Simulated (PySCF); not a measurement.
Isomers C6H6F3OP:

A. SMILES c1(P(C)C(F)(F)F)ccco1
B. `InChI=1S/C6H6F3OP/c7-6(8,9)5-1-3-11(10)4-2-5/h1-5,11H`
C. SMILES FC(=C([P@@](C#CC)(C)=O)F)F

Spectrum 1. ¹H NMR (500 MHz, computed): δ 2.16 (s, 3H), 1.68 (m, 3H). ¹³C{¹H} NMR (computed): δ 171.1 (C), 141.0 (C), 108.5 (C), 80.6 (C), 20.2 (CH3), 5.2 (CH3).

Spectrum 2. ¹H NMR (500 MHz, computed): δ 7.72 (m, 1H), 7.26 (m, 1H), 6.84 (m, 1H), 1.91 (m, 3H). ¹³C{¹H} NMR (computed): δ 152.1 (C), 150.8 (CH), 141.2 (C), 125.7 (CH), 119.3 (CH), 6.9 (CH3).

Spectrum 3. ¹H NMR (500 MHz, computed): δ 7.88 (m, 1H), 7.03 (m, 2H), 6.88 (m, 2H), 3.85 (m, 1H). ¹³C{¹H} NMR (computed): δ 143.9 (CH), 142.3 (CH), 134.8 (C), 48.2 (CH).

Theory: coordinates at the GFN2-xTB level, σ from GIAO-PBE0/pcSseg-1, in PySCF 2.14 (non-relativistic Hamiltonian, a single conformation, fast rotation and ring inversion assumed for equivalent nuclei, in vacuum).

References, each an isolated molecule treated in the same way: ¹H, ¹³C against TMS. Splittings of carbon signals by F and P are missing where no couplings were computed. Where no couplings were computed, multiplicities follow the n + 1 count of equivalent neighbours, and m marks all less simple cases (inequivalent or close neighbours, rings, F or P nearby). Shifts are as computed. Against solution values, carbons near 30 ppm lie about +3 ppm off and those near 130 ppm about +5 ppm. Of 1211 compounds with measured shifts, 218 miss one by over three times the rms of a fit or turn the order of signals round; such compounds aren't used in these exercises.

**Question.** Which spectrum belongs to which compound?

**Answer.** 1–C, 2–A, 3–B.

- Spectrum 1 (C): 6 ¹³C signals; δC 141.0 is a fully substituted alkene carbon; δC 80.6 is an alkyne carbon.
- Spectrum 2 (A): 6 ¹³C signals; δC 141.2 is a CF3 carbon; δH 7.72 is the hydrogen on an aromatic CH next to the ring oxygen.
- Spectrum 3 (B): 4 ¹³C signals; δC 143.9 is an alkene CH; δC 142.3 is an alkene CH.

Run times: 3 timed runs behind this (PBE0/pcSseg-1 NMR shielding; inputs of 17 atoms) needed 2 to 2.2 min of wall time each, on one thread (processor not recorded).
